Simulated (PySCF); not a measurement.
Isomers of C8H8OS.

All values: PBE0/pcSseg-1 (PySCF) at GFN2-xTB geometries, gas phase, one conformer each.

**Question.** Rank by HOMO–LUMO gap, highest first.
A. `[CH2:1]=[CH:2][O:3][C:4](=[CH2:5])[c:6]1[cH:7][cH:8][cH:9][s:10]1` with C1–C2–O3–C4 164°, C2–O3–C4–C5 -25°, O3–C4–C6–C7 -4°
B. `[CH2:1]=[CH:2][S@@:3](=[O:4])[c:5]1[cH:6][cH:7][cH:8][cH:9][cH:10]1` with C1–C2–S3–O4 3°, C2–S3–C5–C6 -101°
C. `[O:1]=[S@@:2]1[CH2:3][CH2:4][c:5]2[cH:6][cH:7][cH:8][cH:9][c:10]21` with O1–S2–C3–C4 -75°, S2–C3–C4–C5 -35°, C3–C4–C5–C6 -159°, O1–S2–C10–C9 -89°

**Answer.** B (6.05 eV), C (5.70 eV), A (5.05 eV).

**Question.** Rank by dipole moment, lowest first.
A. `[CH2:1]=[CH:2][O:3][C:4](=[CH2:5])[c:6]1[cH:7][cH:8][cH:9][s:10]1` with C1–C2–O3–C4 164°, C2–O3–C4–C5 -25°, O3–C4–C6–C7 -4°
B. `[CH2:1]=[CH:2][S@@:3](=[O:4])[c:5]1[cH:6][cH:7][cH:8][cH:9][cH:10]1` with C1–C2–S3–O4 3°, C2–S3–C5–C6 -101°
C. `[CH3:1][S@:2](=[O:3])[CH:4]1[c:5]2[cH:6][cH:7][cH:8][cH:9][c:10]21` with C1–S2–C4–C5 66°
D. `[O:1]=[S@@:2]1[CH2:3][CH2:4][c:5]2[cH:6][cH:7][cH:8][cH:9][c:10]21` with O1–S2–C3–C4 -75°, S2–C3–C4–C5 -35°, C3–C4–C5–C6 -159°, O1–S2–C10–C9 -89°
E. `[CH3:1][C:2](=[O:3])[c:4]1[cH:5][cH:6][c:7]([SH:8])[cH:9][cH:10]1` with C1–C2–C4–C5 2°, C6–C7–S8–H 180°

**Answer.** A (0.52 D), E (2.19 D), C (3.14 D), B (3.54 D), D (4.06 D).

**Question.** Rank by HOMO energy, highest first.
A. `[CH2:1]=[CH:2][O:3][C:4](=[CH2:5])[c:6]1[cH:7][cH:8][cH:9][s:10]1` with C1–C2–O3–C4 164°, C2–O3–C4–C5 -25°, O3–C4–C6–C7 -4°
B. `[CH2:1]=[CH:2][S@@:3](=[O:4])[c:5]1[cH:6][cH:7][cH:8][cH:9][cH:10]1` with C1–C2–S3–O4 3°, C2–S3–C5–C6 -101°
C. `[CH3:1][C:2](=[O:3])[c:4]1[cH:5][cH:6][c:7]([SH:8])[cH:9][cH:10]1` with C1–C2–C4–C5 2°, C6–C7–S8–H 180°
D. `[CH3:1][S@:2](=[O:3])[CH:4]1[c:5]2[cH:6][cH:7][cH:8][cH:9][c:10]21` with C1–S2–C4–C5 66°

**Answer.** A (-6.33 eV), D (-6.49 eV), C (-6.74 eV), B (-6.93 eV).

All values together:

```json
{"SMILES": "O=[S@@]1CCc2ccccc21", "μ (D)": "4.06", "HOMO (eV)": "-6.60", "LUMO (eV)": "-0.90", "lowest IAO charge (e)": "-0.905 (O)", "highest IAO charge (e)": "+1.083 (S)", "lowest Hirshfeld charge (e)": "-0.378 (O)", "highest Hirshfeld charge (e)": "+0.321 (S)"}
{"SMILES": "C=C[S@@](=O)c1ccccc1", "μ (D)": "3.54", "HOMO (eV)": "-6.93", "LUMO (eV)": "-0.88", "lowest IAO charge (e)": "-0.895 (O)", "highest IAO charge (e)": "+1.123 (S)", "lowest Hirshfeld charge (e)": "-0.331 (O)", "highest Hirshfeld charge (e)": "+0.342 (S)"}
{"SMILES": "C=COC(=C)c1cccs1", "μ (D)": "0.52", "HOMO (eV)": "-6.33", "LUMO (eV)": "-1.28", "lowest IAO charge (e)": "-0.411 (C)", "highest IAO charge (e)": "+0.332 (S)", "lowest Hirshfeld charge (e)": "-0.149 (C)", "highest Hirshfeld charge (e)": "+0.116 (S)"}
{"SMILES": "C[S@](=O)C1c2ccccc21", "μ (D)": "3.14", "HOMO (eV)": "-6.49", "LUMO (eV)": "-0.86", "lowest IAO charge (e)": "-0.897 (O)", "highest IAO charge (e)": "+1.081 (S)", "lowest Hirshfeld charge (e)": "-0.362 (O)", "highest Hirshfeld charge (e)": "+0.321 (S)"}
{"SMILES": "CC(=O)c1ccc(S)cc1", "μ (D)": "2.19", "HOMO (eV)": "-6.74", "LUMO (eV)": "-1.69", "lowest IAO charge (e)": "-0.479 (C)", "highest IAO charge (e)": "+0.379 (C)", "lowest Hirshfeld charge (e)": "-0.234 (O)", "highest Hirshfeld charge (e)": "+0.159 (C)"}
```

Conformers: `[O:1]=[S@@:2]1[CH2:3][CH2:4][c:5]2[cH:6][cH:7][cH:8][cH:9][c:10]21` with O1–S2–C3–C4 -75°, S2–C3–C4–C5 -35°, C3–C4–C5–C6 -159°, O1–S2–C10–C9 -89°; `[CH2:1]=[CH:2][S@@:3](=[O:4])[c:5]1[cH:6][cH:7][cH:8][cH:9][cH:10]1` with C1–C2–S3–O4 3°, C2–S3–C5–C6 -101°; `[CH2:1]=[CH:2][O:3][C:4](=[CH2:5])[c:6]1[cH:7][cH:8][cH:9][s:10]1` with C1–C2–O3–C4 164°, C2–O3–C4–C5 -25°, O3–C4–C6–C7 -4°; `[CH3:1][S@:2](=[O:3])[CH:4]1[c:5]2[cH:6][cH:7][cH:8][cH:9][c:10]21` with C1–S2–C4–C5 66°; `[CH3:1][C:2](=[O:3])[c:4]1[cH:5][cH:6][c:7]([SH:8])[cH:9][cH:10]1` with C1–C2–C4–C5 2°, C6–C7–S8–H 180°.

Timing: 5 timed runs behind this (PBE0/pcSseg-1 NMR shielding; inputs of 18 atoms) needed 39 to 50 s of wall time each (median 44 s), on one thread of Arm Neoverse V1 (where recorded). Some hosts were shared with other jobs, which can slow a run.
